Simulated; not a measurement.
Consider the cleavage of the In–Si bond: `C[SiH](F)[InH2]` + H–F → `[F][InH2]` + `C[SiH2]F`.

Isolated molecules relaxed with PBE0-D4/def2-TZVP; ΔE leaves out vibrations. CBS: MP2 limit from def2 TZ/QZ plus the TZ coupled-cluster correction, frozen cores. This one scheme is used for every species. Functionals use def2-TZVPP. B3LYP here is the variant with VWN-RPA as its local correlation; programs differ in this. HSE06 is defined as in plane-wave codes. def2 core potentials past Kr. For In outer-core shells are correlated without core-valence functions, which leaves a few kJ/mol of doubt a bond.

```csv
level,ΔE (kJ/mol),difference from CCSD(T)/CBS
LDA (SPW92),-50.1,14.7
PBE-D4,-57.2,7.6
revPBE-D4,-58.6,6.2
BLYP-D4,-73.6,-8.8
r2SCAN-D4,-71.5,-6.7
B97M-V,-78.0,-13.2
PBE0-D4,-53.8,11.0
B3LYP-D4,-69.7,-4.9
r2SCANh-D4,-68.3,-3.5
r2SCAN0-D4,-64.2,0.6
HSE06-D4,-53.3,11.5
BHLYP-D4,-69.5,-4.7
CAM-B3LYP-D4,-76.5,-11.7
ωB97X-V,-73.0,-8.2
B2PLYP,-75.5,-10.7
PBE-QIDH,-60.0,4.8
PBE,-61.9,2.9
BLYP,-82.2,-17.4
r2SCAN,-72.7,-7.9
PBE0,-58.1,6.7
B3LYP,-77.3,-12.5
r2SCANh,-69.7,-4.9
r2SCAN0,-65.8,-1.0
HSE06,-57.6,7.2
CAM-B3LYP,-81.4,-16.6
LC-ωPBE,-72.4,-7.6
RPA@PBE/def2-TZVPP,-66.7,-1.9
HF/def2-SVP,-83.0,-18.2
MP2/def2-SVP,-81.0,-16.2
CCSD/def2-SVP,-75.8,-11.0
HF/def2-TZVPP,-86.8,-22.0
MP2/def2-TZVPP,-63.0,1.8
SCS-MP2/def2-TZVPP,-71.5,-6.7
CCSD/def2-TZVPP,-64.0,0.8
CCSD(T)/def2-TZVPP,-62.7,2.1
HF/def2-QZVPP,-89.6,-24.8
MP2/def2-QZVPP,-65.2,-0.4
SCS-MP2/def2-QZVPP,-73.5,-8.7
MP2/CBS(def2),-65.1,-0.3
CCSD/CBS(def2),-66.1,-1.3
CCSD(T)/CBS,-64.8,0
```

Largest T1 diagnostic among the species: 0.016.

Leaving LDA and LC-ωPBE aside and taking each functional with its dispersion term where it has one, the values spread over 24.7 kJ/mol, from B97M-V to HSE06-D4. LDA lies +11.8 kJ/mol from PBE without D4. At CCSD(T), def2-SVP lies −9.7 kJ/mol from the extrapolated value and def2-TZVPP +2.1 kJ/mol. From PBE to PBE0 (25 % exact exchange), in def2-TZVPP and without D4, ΔE moves by +3.7 kJ/mol.

CCSD(T)/CBS has its own doubt, a few kJ/mol and more with outer-core shells, so smaller differences from it don't rank the levels.

Wall times of runs on species here (2 to 10 atoms): HSE06-D4/def2-TZVPP single point, 0.9 s on 2 threads; PBE-D4/def2-TZVPP single point (4 runs), 0.2 to 2.3 s each on 2 to 4 threads; B3LYP-D4/def2-TZVPP single point (4 runs), 0.25 to 4.1 s each on 2 to 4 threads; r2SCAN-D4/def2-TZVPP single point (4 runs), 0.5 to 4.6 s each on 2 to 4 threads; wB97X-V/def2-TZVPP single point (4 runs), 0.4 to 7.5 s each on 2 to 4 threads; PBE0-D4/def2-TZVP vibrational analysis (4 runs), 1.2 s to 2 min each on 2 to 4 threads. They ran on AMD EPYC 7R13 or Arm Neoverse V2 (where recorded). Some hosts were shared, and the program was a development build.
